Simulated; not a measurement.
Reactions of AlH6OPSi (`[OH][AlH][SiH2]P`).

Gas-phase electronic energies from the program, PBE0-D4/def2-TZVP geometries. CBS: MP2 limit from def2 TZ/QZ plus the TZ coupled-cluster correction, frozen cores. This one scheme is used for every species. Functionals use def2-TZVPP. def2 core potentials past Kr. For Br, In, Se outer-core shells are correlated without core-valence functions, which leaves a few kJ/mol of doubt a bond. Scalar relativity is left out up to krypton. Each species was taken in one conformer, which may not be the lowest. Close contacts that the SMILES don't draw, and that count in the energies: Br···Al 2.72 Å in `[OH][AlH][CH2]Br`.

```
                                                                 reaction  B2PLYP (eV)
             `[OH][AlH][SiH2]P` + `C[SeH]` → `C[Se][AlH][OH]` + `[SiH3]P`        -1.15
          `[OH][AlH][SiH2]P` + `N=C(O)O` → `OC(O)=NP` + `[OH][AlH][SiH3]`         0.34
`[OH][AlH][SiH2]P` + `C[CH2][InH2]` → `[AlH2][SiH2]P` + `C[CH2][InH][OH]`         1.05
              `[OH][AlH][SiH2]P` + `CBr` → `[OH][AlH][CH2]Br` + `[SiH3]P`         0.01
    `[OH][AlH][SiH2]P` + `C[NH][ZnH]` → `C[SiH2][AlH][OH]` + `P[NH][ZnH]`        -0.49
                      `[OH][AlH][SiH2]P` + H₂S → `PS` + `[OH][AlH][SiH3]`         0.17
           `[OH][AlH][SiH2]P` + `C#CNC` → `C[NH][AlH][OH]` + `C#C[SiH2]P`        -1.70
                   `[OH][AlH][SiH2]P` + H₂S → `[OH][AlH][SH]` + `[SiH3]P`        -1.15
            `[OH][AlH][SiH2]P` + `C[Se]C` → `C[Se]P` + `C[SiH2][AlH][OH]`        -0.34
                     `[OH][AlH][SiH2]P` + NH₃ → `N[SiH2]P` + `[OH][AlH2]`        -0.36
```

Give the CCSD(T)/CBS values in the same order. (Best estimate.)

Computed: -1.16, 0.39, 0.99, 0.00, -0.48, 0.21, -1.75, -1.12, -0.33, -0.31 eV.

Largest T1 diagnostic: 0.016, for `P[NH][ZnH]`.

Wall times of runs on species here (3 to 11 atoms): PBE0-D4/def2-TZVPP single point (26 runs), 0.25 to 5 s each; PBE0-D4/def2-TZVP relaxation (26 runs), 0.6 s to 2.6 min each; CCSD(T)/def2-TZVPP single point (24 runs), 0.3 s to 7.9 min each; PBE0-D4/def2-TZVP vibrational analysis (24 runs), 2.9 s to 3.4 min each. They ran on 2 to 4 threads of various AMD EPYC, Arm Neoverse and Intel Xeon processors (where recorded). Some hosts were shared with other jobs. The program was a development build.
